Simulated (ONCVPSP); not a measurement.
## Th (Z = 90), ONCV: configuration errors across variants

| Quantity | Value |
| --- | --- |
| Element | thorium (Th) |
| Generator | ONCVPSP 4.0.1 |
| Type | optimised norm-conserving Vanderbilt (ONCV) |
| Functional | PBE |
| Relativity | scalar-relativistic |
| Frozen core | [Xe] 4f14 5d10 |
| Valence charge | 12 |
| Reference configuration | 6s2 6p6 6d2 7s2 |
| Partial waves | 6s+7s: rc 2.95 bohr, ncon 3, nbas 8, qcut 3.9 1/bohr, 2 projectors; 6p: rc 2.40 bohr, ncon 4, nbas 8, qcut 6.2 1/bohr, 2 projectors, debl 2.9 Ha; 6d: rc 4.00 bohr, ncon 3, nbas 7, qcut 3.5 1/bohr, 2 projectors, debl 2.1 Ha; f scattering state at 0.26 Ha: rc 4.00 bohr, ncon 5, nbas 8, qcut 2.9 1/bohr, 1 projector |
| Local potential | polynomial inside 2.35 bohr (lpopt 2, dvloc0 0 Ha) |
| Core correction | Teter function, fcfact 2, rcfact 1.75 |

In the f channel the program set the typed energies aside and used -0.140 Ha.

All-electron excitation energies from the reference (eV): (1) 6s2 6p6 6d2 7s1 6.886; (2) 6s2 6p6 6d2 7s0 19.070; (3) 6s2 6p6 6d1 7s0 37.888; (4) 6s2 6p6 6d2 7s1 7p1 3.258.

1 further variants failed, have other tests or too few solved ones, and are left out.

A true bound ghost makes a file unfit for plane-wave use even where its test errors are small: the radial tests pick states by their node count and pass the ghost by.

Errors AE − PS in meV (a dash: test not solved or not reliable):

```tsv
change	(1)	(2)	(3)	(4)	bound ghosts	GHOST(+) flags above zero
base	-9.4	-58	-85	-5.6	d	none
all radii but the core radius scaled by about 0.88 (s 2.60, p 2.12, d 3.52, f 3.52 bohr); local potential polynomial inside 2.08 bohr (lpopt 2, dvloc0 0 Ha)	-8.3	-50	-89	-4.7	none	s
all radii but the core radius scaled by about 0.94 (s 2.78, p 2.26, d 3.76, f 3.76 bohr); local potential polynomial inside 2.22 bohr (lpopt 2, dvloc0 0 Ha)	-8.4	-53	-86	-5.1	none	none
all radii but the core radius scaled by about 1.08 (s 3.18, p 2.58, d 4.32, f 4.32 bohr); local potential polynomial inside 2.54 bohr (lpopt 2, dvloc0 0 Ha)	-10	-65	-78	-7.2	none	none
all radii but the core radius scaled by about 1.23 (s 3.64, p 2.96, d 4.94, f 4.94 bohr); local potential polynomial inside 2.90 bohr (lpopt 2, dvloc0 0 Ha)	-7.3	-61	-34	-28	none	p
all radii but the core radius scaled by about 1.31 (s 3.86, p 3.14, d 5.22, f 5.22 bohr); local potential polynomial inside 3.06 bohr (lpopt 2, dvloc0 0 Ha)	+3.7	-23	+42	+59	none	p
```

**Question.** Give the same row for: all radii but the core radius scaled by about 1.14 (s 3.36, p 2.74, d 4.56, f 4.56 bohr); local potential polynomial inside 2.68 bohr (lpopt 2, dvloc0 0 Ha).

**Answer.** -21, -114, -136, -11; bound ghosts: none; GHOST(+) flags above zero: d.

Cost: 7 timed runs behind this needed 5.9 to 8.6 s of wall time each (median 6.5 s), on one thread (processor not recorded).
